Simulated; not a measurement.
An input meant for the cluster Rb3Br3⁺ (charge 1, doublet).

```yaml
crystal:
  periodic: [false, false, false]
  atoms:
    - {symbol: Rb, position_ang: [-2.294984, -3.654589, 0.002190]}
    - {symbol: Rb, position_ang: [3.238817, 0.097376, -0.035738]}
    - {symbol: Rb, position_ang: [-1.344916, 2.974028, 0.041870]}
    - {symbol: Br, position_ang: [1.827718, 2.941133, 0.001272]}
    - {symbol: Br, position_ang: [0.558392, -1.990352, 0.152900]}
    - {symbol: D, position_ang: [-1.985038, -0.367596, -0.162484]}
basis:
  gaussian: {orbitals: def2-SVP}
total_charge: 1
magnetization: {spin_polarized: true, initial_magnetization: 1}
hamiltonian: {xc: {name: HF}}
correlation: {method: mp2}
scf: {lower_state_search: full}
```

```sh
$ dft run in.yaml --threads 4 --pin off --events-out ev --progress --plain --max-ram 4787MiB
```

It prints (some lines left out):

```
Error: YAML parse error: error: line 9 column 16: `D` is not an element symbol (H … Og, case-exact)
 7 |     - {symbol: Br, position_ang: [1.827718, 2.941133, 0.001272]}
 8 |     - {symbol: Br, position_ang: [0.558392, -1.990352, 0.152900]}
 9 |     - {symbol: D, position_ang: [-1.985038, -0.367596, -0.162484]}
10 | basis:
11 |   gaussian: {orbitals: def2-SVP}
```

In this input an element symbol is wrong. The program refused the input.

Time and hardware: the run behind this (6 atoms in its input) lasted 0.05 s of wall time on 4 threads of Arm Neoverse V2. The host was shared with other jobs. The program was a development build.
